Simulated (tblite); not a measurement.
C₆H₁₃N₂, charge -1, singlet, at a GFN2-xTB geometry (a state made from the parent by changing its charge); tblite 0.6.0 with GFN1-xTB with ALPB(water).

The tblite input:
```
$ tblite run mol.xyz --method gfn1 --charge -1 --spin 0 --alpb water --json tblite.json --no-restart

# file mol.xyz
21

C      2.76223431    -0.40271592     0.32765510
C      1.46936417     0.40154621    -0.00781647
N      1.33319060     1.58300216    -0.20130324
N      0.37591117    -0.68518629    -0.08243453
C     -0.99701128    -0.23794214    -0.05375165
C     -1.21478666     0.67227941    -1.26352170
C     -1.32027801     0.56273240     1.22606954
C     -1.93163521    -1.46261756    -0.13204962
H      2.73107323    -0.78207938     1.35421029
H      3.62710688     0.25313712     0.22812393
H      2.87369900    -1.24958617    -0.35207147
H      0.53728627    -1.35386587     0.66846163
H     -2.20792034     1.12153472    -1.25154604
H     -0.42921295     1.43365436    -1.18845059
H     -1.07995329     0.11102370    -2.18585276
H     -2.34325817     0.94029435     1.21570473
H     -0.62069438     1.39532471     1.26224398
H     -1.18253712    -0.05744392     2.11372637
H     -1.68886069    -2.05588190    -1.01184483
H     -2.97321868    -1.14641250    -0.19592406
H     -1.81454586    -2.09410448     0.74987178
```

Task: Predict the main parts of the log of this tblite run.

Result: 
```
xTB calculator
 | screened Coulomb repulsion
 | Coulomb electrostatics
 |  * isotropic Klopman-Ohno-Mataga-Nishimoto electrostatics
 |  * onsite third-order electrostatics
 | DFT-D3(BJ) dispersion correction
 | Interactions (3)
 | [1] alpb/gbsa reaction field model
 | [2] cds contribution to solvation
 | [3] empirical free energy shift and standard state/solvent correction

halogen bonding energy    0.0000000000000E+00 Eh
repulsion energy          3.4042439012734E-01 Eh
dispersion energy        -9.3365128928896E-03 Eh
interaction energy        2.0050780527204E-03 Eh
number of electrons       4.8000000000000E+01 e
integral cutoff           1.9731147476801E+01 bohr

------------------------------------------------------------
  cycle        total energy    energy error   density error
------------------------------------------------------------
      1     -26.12489932381  -2.6457992E+01   6.3139901E-01
      2     -26.33733090951  -2.1243159E-01   3.5228189E-01
      3     -26.34313113456  -5.8002251E-03   1.3915081E-01
      4     -26.34787535355  -4.7442190E-03   2.4792600E-02
      5     -26.34911539563  -1.2400421E-03   3.6650852E-03
      6     -26.34915041983  -3.5024203E-05   1.3819270E-03
      7     -26.34915412674  -3.7069111E-06   1.2487788E-04
      8     -26.34915414253  -1.5785329E-08   5.7402664E-05
      9     -26.34915414701  -4.4824766E-09   1.2326515E-05
------------------------------------------------------------

electronic energy        -2.6682247102297E+01 Eh
total energy             -2.6349154147009E+01 Eh

Post processing:
 | Mayer-Wiberg bond orders

[Info] JSON dump of results written to 'tblite.json'
```
